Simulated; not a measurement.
Values are calculated unless marked as measured or tabulated.
Fr-, configuration [Rn] 7s2. Level of theory: scalar-relativistic Kohn-Sham, LDA (Slater exchange, VWN5 correlation), spin-unpolarised, spherical densities, finite nucleus; Fermi nuclear charge, rms radius 5.6951 fm; hard spherical wall at 2.5 bohr (a radial shooting solver on a logarithmic mesh with Libxc functionals).

Normalised radial functions P(r) = r R(r), r in bohr:

r,4f
0.002173,0.0000
0.002829,0.0000
0.003714,0.0000
0.004836,0.0000
0.006297,0.0000
0.008199,0.0001
0.01076,0.0003
0.01401,0.0009
0.01825,0.0022
0.02376,0.0056
0.03119,0.0140
0.04061,0.0329
0.05288,0.0737
0.06886,0.1556
0.09038,0.3116
0.1177,0.5588
0.1532,0.9010
0.1995,1.2810
0.2598,1.5725
0.3411,1.6315
0.4441,1.4029
0.5783,0.9830
0.753,0.5442
0.9884,0.2217
1.287,0.0669
1.676,0.0138
2.182,0.0017

4f: eigenvalue -179.67 eV, 0 radial nodes, <r> = 0.399 bohr, 90 % of the charge inside 0.626 bohr.

The calculation behind this took 0.2 s on one thread (processor not recorded).
